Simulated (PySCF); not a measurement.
Isomers of C2H6O2Si and their computed core-level spectra.

Level of theory: PySCF 2.14.0, delta-SCF UKS SCAN, pcX-2 on the ionised atom, pcseg-1 elsewhere, spin-free X2C. Geometries: PBE0-D3(BJ)/def2-SVP; isolated species, one conformer each.

Line lists (1s up to Mg, 2p3/2 beyond; areas count atoms within a level, one atom standing for each set equivalent by bonding):
1. C 1s: 291.48 (area 1), 294.92 (area 1) eV; O 1s: 537.89 (area 1), 539.04 (area 1) eV; Si 2p3/2: 107.82 eV
2. C 1s: 290.16 (area 1), 290.64 (area 1) eV; O 1s: 538.60 eV; Si 2p3/2: 107.55 eV
3. C 1s: 290.67 (area 1), 295.03 (area 1) eV; O 1s: 538.18 (area 1), 539.20 (area 1) eV; Si 2p3/2: 107.66 eV

Structures:
A. `C(O[SiH3])(=O)C`
B. `C=C[SiH](O)O`
C. `C[SiH2]OC=O`

**Question.** Match each list to its structure.

**Answer.** 
- 1 = A: another candidate has the same counts of sites, so positions decide. C 1s: 291.48 methyl carbon next to a carbonyl, 294.92 carbonyl carbon; O 1s: 537.89 carbonyl oxygen, 539.04 oxygen singly bound to a carbonyl carbon; Si 2p3/2: 107.82 oxygen-bound silicon.
- 2 = B: no other candidate has these counts of sites. C 1s: 290.16 alkene CH carbon, 290.64 terminal =CH2 carbon; O 1s: 538.60 silanol oxygen (×2); Si 2p3/2: 107.55 oxygen-bound silicon.
- 3 = C: another candidate has the same counts of sites, so positions decide. C 1s: 290.67 Si-methyl carbon, 295.03 carbonyl carbon; O 1s: 538.18 carbonyl oxygen, 539.20 oxygen singly bound to a carbonyl carbon; Si 2p3/2: 107.66 oxygen-bound silicon.

The 2p values add to the ΔSCF energy of one spin-free hole a correction within the shell (spin–orbit coupling, ligand field).

Timing: 3 timed runs behind this (inputs of 11 atoms) took 39 to 52 s of wall time each, on one thread of Intel Xeon Platinum 8488C (where recorded). Some hosts were shared, so the times are rough.
